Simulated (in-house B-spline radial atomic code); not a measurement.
Values are calculated unless marked as measured or tabulated.
## C6 from the polarisability at imaginary frequency: neutral copernicium

LDA exchange-only linear response of the closed shell [Rn] 5f14 6d10 7s2, from a B-spline radial code for spherical atoms; scalar-relativistic (spin-free one-electron X2C), finite nucleus, no spin-orbit coupling; shells from n = 5 respond.

The dispersion coefficient of two like species is C6 = (3/π) ∫ α(iu)² du from 0 to ∞.

```json
{"u (hartree)": "0", "α(iu) (bohr³)": "30.03"}
{"u (hartree)": "0.03", "α(iu) (bohr³)": "29.86"}
{"u (hartree)": "0.07", "α(iu) (bohr³)": "29.16"}
{"u (hartree)": "0.12", "α(iu) (bohr³)": "27.67"}
{"u (hartree)": "0.2", "α(iu) (bohr³)": "24.58"}
{"u (hartree)": "0.3", "α(iu) (bohr³)": "20.68"}
{"u (hartree)": "0.45", "α(iu) (bohr³)": "16.02"}
{"u (hartree)": "0.7", "α(iu) (bohr³)": "11.12"}
{"u (hartree)": "1", "α(iu) (bohr³)": "7.812"}
{"u (hartree)": "1.5", "α(iu) (bohr³)": "4.929"}
{"u (hartree)": "2.5", "α(iu) (bohr³)": "2.559"}
{"u (hartree)": "5", "α(iu) (bohr³)": "0.9686"}
```

(1) Fit one oscillator, α(iu) = α(0)/(1 + u²/ω²), through u = 0.7 and estimate C6.

(2) How does that compare with the full integral?

Answers

(1) From α(0)/α(iu) − 1 = 30.03/11.12 − 1 = 1.7005, ω = u/√1.7005 = 0.5368 hartree (14.6 eV). London's formula gives C6 = (3/4) α(0)² ω = 0.75 × 30.03² × 0.5368 = 363.1 hartree·bohr⁶, and the oscillator holds f = α(0) ω² = 8.65 electrons, of a sum of oscillator strengths of 57.6.

(2) The program's quadrature over all excitations gives C6 = 354.3, so the single oscillator is off by +2.5 %. At the last point the fit gives α = 0.342 against 0.969: higher excitations, and deeper shells where there are any, keep the true curve higher at large u.

The run behind this took 6.5 s of wall time on one thread of Arm Neoverse N1. The host was shared, so the time is rough.
